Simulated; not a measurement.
Ra+, configuration [Rn] 7p1 (not the ground configuration).

Calculated with a radial shooting solver on a logarithmic mesh with Libxc functionals: Dirac Kohn-Sham, PBE, spin-unpolarised, spherical densities, point nucleus; open shells fill j = l - 1/2 first.

Energy parts (hartree):
part                       energy
total                 -25049.9794
kinetic                30050.7252
electron-nucleus      -64088.9613
Hartree                 9429.7922
exchange-correlation    -441.5355

Orbitals (lengths in bohr, moments of r in powers of bohr; <r^-3> diverges for s and p1/2):
| orbital | occ. | eigenvalue (hartree) | <r> | <1/r> | <r^-3> |
|---|---|---|---|---|---|
| 1s1/2 | 2 | -3823.029 | 0.01455 | 113.8 | - |
| 2s1/2 | 2 | -702.0240 | 0.06041 | 28.49 | - |
| 2p1/2 | 2 | -675.7931 | 0.04921 | 28.40 | - |
| 2p3/2 | 4 | -562.7271 | 0.05890 | 21.65 | 30080 |
| 3s1/2 | 2 | -174.2807 | 0.1571 | 10.40 | - |
| 3p1/2 | 2 | -162.4126 | 0.1480 | 10.30 | - |
| 3p3/2 | 4 | -136.6739 | 0.1655 | 8.523 | 7319 |
| 3d3/2 | 4 | -117.6425 | 0.1431 | 8.426 | 1296 |
| 3d5/2 | 6 | -112.3082 | 0.1484 | 8.052 | 1022 |
| 4s1/2 | 2 | -42.93291 | 0.3436 | 4.445 | - |
| 4p1/2 | 2 | -37.66838 | 0.3429 | 4.331 | - |
| 4p3/2 | 4 | -31.11618 | 0.3786 | 3.719 | 1879 |
| 4d3/2 | 4 | -22.66246 | 0.3779 | 3.533 | 308.2 |
| 4d5/2 | 6 | -21.44608 | 0.3888 | 3.402 | 236.9 |
| 4f5/2 | 6 | -10.38170 | 0.3850 | 3.112 | 56.29 |
| 4f7/2 | 8 | -10.07928 | 0.3907 | 3.062 | 52.96 |
| 5s1/2 | 2 | -9.11482 | 0.7322 | 1.928 | - |
| 5p1/2 | 2 | -7.16023 | 0.7681 | 1.813 | - |
| 5p3/2 | 4 | -5.72358 | 0.8494 | 1.589 | 409.3 |
| 5d3/2 | 4 | -2.89525 | 0.9791 | 1.352 | 52.65 |
| 5d5/2 | 6 | -2.69137 | 1.010 | 1.304 | 39.85 |
| 6s1/2 | 2 | -1.52093 | 1.675 | 0.7857 | - |
| 6p1/2 | 2 | -1.00348 | 1.904 | 0.6832 | - |
| 6p3/2 | 4 | -0.79341 | 2.148 | 0.5959 | 57.89 |
| 7p1/2 | 1 | -0.20795 | 5.256 | 0.2360 | - |
| 7p3/2 | 0 | -0.18434 | 5.773 | 0.2139 | 6.797 |

The highest occupied level is 7p1/2 at -5.659 eV. Summed over all electrons, <r^2> = 89.06 bohr^2, which gives a Langevin (diamagnetic) susceptibility term of -70.5 x 10^-6 cm^3/mol. The density falls to 0.001 e/bohr^3 at r = 4.82 bohr.

Timing: the run behind this took 0.15 s of wall time on one thread (processor not recorded).
